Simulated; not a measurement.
Molecule: CH₃BO, charge 1, multiplicity 2. 
Structure (B3LYP-D3(BJ)/def2-TZVP minimum search):
```xyz
6

B     -1.1484    -0.2071    -0.5707
H     -2.1131    -0.0085     0.2978
H     -1.9891     0.7400    -0.2234
H     -1.3505    -0.8443    -1.5339
O      1.2399     0.1355     0.4896
C      0.2126     0.0108     0.0661
```
Charge +1, spin multiplicity 2.

Basis-set convergence of Hartree-Fock and MP2 correlation energies (hartree) with the program. Cores are frozen in the correlated levels unless marked. UHF or UKS for open shells. No spin-orbit coupling. Non-relativistic.

```json
[
 {"basis": "aug-cc-pVDZ", "functions": "96", "E(HF)": "-138.79989", "E(corr, MP2)": "-0.39802"},
 {"basis": "aug-cc-pVTZ", "functions": "207", "E(HF)": "…", "E(corr, MP2)": "…"}
]
```

### Question
What belongs in the gaps?

### Answer

- aug-cc-pVTZ, E(HF): -138.83615
- aug-cc-pVTZ, E(corr, MP2): -0.47778
